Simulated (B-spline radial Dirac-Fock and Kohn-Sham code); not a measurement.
# Kohn-Sham estimates against Dirac-Fock for the levels of Fm³⁺

System: the Fm³⁺ ion, [Rn] 5f10 6d1 (not the ground configuration).

The density-functional columns are spherical, spin-unpolarised Dirac-Kohn-Sham results without Breit or QED terms: −ε is minus the orbital energy of the initial state and ΔSCF the difference of two total energies. The reference in the last column comes from Dirac-Fock ΔSCF + Breit + QED. All numbers are from a radial finite-basis atomic code, in eV; a selection of levels is shown. For the 1s level of heavy atoms much of the gap between ΔSCF and the reference is the Breit and QED part, -991.4 eV here; for other levels the error of the functional can be larger.

```
level    LDA −ε  LDA ΔSCF  Dirac-Fock
    K  142072.2  142961.8    141962.9
   L1   27445.1   27618.5     27628.8
   L2   26593.3   26824.4     26685.3
   L3   20753.4   20921.4     20910.7
   M1    7133.6    7185.8      7259.9
   M2    6733.1    6790.4      6830.1
   M3    5358.6    5405.6      5460.2
   M4    4723.8    4781.2      4799.5
   M5    4459.5    4513.7      4539.2
   N1    1927.3    1950.2      2003.6
   N2    1740.1    1763.2      1804.2
   N3    1366.7    1387.0      1429.2
   N4    1069.7    1090.4      1116.3
   N5    1003.4    1023.4      1049.7
   N6     611.7     633.1       636.0
   N7     593.3     614.3       618.1
   O1     470.9     482.8       501.6
   O2     393.2     404.8       417.6
   O3     295.6     306.2       322.0
   O4     181.2     191.3       196.9
   O5     166.7     176.6       182.5
 O6,7     39.60     47.92       44.93
   P1     93.14     100.8       103.3
   P2     69.12     76.32       75.18
   P3     52.61     59.09       57.93
 P4,5     25.50     30.45       29.17
```

Values without a named source are computed, but for edge energies of neutral atoms, which are taken from tables.
